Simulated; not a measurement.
Values are calculated unless marked as measured or tabulated.
Polarisability of the uranium ion U2+, [Rn] 5f4, at imaginary frequency. Code: a radial shooting solver on a logarithmic mesh with Libxc functionals. Model: scalar-relativistic Kohn-Sham, exchange-only LDA, spin-unpolarised, spherical densities, finite nucleus; Fermi nuclear charge, rms radius 5.8571 fm. Response by self-consistent Sternheimer equations with the Hartree and adiabatic exchange-only LDA kernel, the relativistic mass of each level held fixed and spin-orbit coupling left out.

w (hartree),alpha1(iw) (bohr^3)
0.00266,33.18
0.0143,20.07
0.0360,13.55
0.0697,12.12
0.118,11.62
0.186,11.19
0.280,10.56
0.413,9.572
0.605,8.137
0.892,6.298
1.35,4.313
2.12,2.557
3.59,1.273
6.94,0.4799
17.5,0.1092

Static values: alpha1 = 34.47 bohr^3 (5.108 angstrom^3; uncoupled 1130).

Cost: the calculation behind this took 2.2 s on one thread (processor not recorded).
